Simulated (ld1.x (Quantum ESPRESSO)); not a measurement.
## Pseudopotential generation for Ra: TM, PBE, scalar-relativistic.

Ra (Z = 88), norm-conserving Troullier–Martins (Kleinman–Bylander form), made with ld1.x (Quantum ESPRESSO) 7.5 (PBE, scalar-relativistic). Core [Xe] 4f14 5d10, reference 6s2 6p6 6d0 7s2 7p0. Waves: 6s (bound): rc 2.95 bohr; 6p (bound): rc 3.55 bohr; 6d (bound, empty): rc 4.05 bohr. Local part: all-electron potential smoothed inside 3.65 bohr (lloc = -1). Core correction: Bessel-smoothed model core, default radius (core density twice the valence density).

Occupied shells without a wave of their own: 7s. They enter only through the test configuration that unscreens the potential, and ld1.x also counts them in the model core charge.

All-electron outer shells of the reference configuration (PBE, scalar-relativistic, ld1.x):

| shell | level (eV) | outermost node (bohr) | outermost maximum (bohr) |
| --- | --- | --- | --- |
| 5p | -159.62 | 0.43 | 0.77 |
| 5d | -69.20 | 0.46 | 0.88 |
| 6s | -34.97 | 0.86 | 1.53 |
| 6p | -16.58 | 0.98 | 1.84 |
| 7s | -3.28 | 2.00 | 4.10 |
| 6d | -1.31 | 1.22 | 3.03 |
| 7p | -1.01 | 2.56 | 5.74 |

Calculated quality:

* Cutoffs needed: 10 Ry and 21 Ry (the cutoffs (Ry, on a coarse ladder) from which the occupation-weighted sum of valence levels, in a spherical-Bessel basis at the reference potential, stays within 10 and 1 mRy of its value at 400 Ry)
* Ghost test: no extra level below or beside the all-electron valence levels (s, p, d, f tested) (spherical-Bessel basis up to 400 Ry, 20 bohr box)
* Largest excitation error: -4163 meV (all-electron minus pseudo) for 6s2 6p6 6d0 7s0 7p0, out of 7 test configurations

The potential misses its own reference levels by up to 0.9 eV. ld1.x takes every shell without a wave as core, so the model core holds the 7s electrons as well and exchange and correlation see them twice. This cancels in the reference configuration, but the file is broken for other ones, and its errors say nothing about a proper core correction.

Generation and tests took about 2.6 s on one core of a shared server CPU.
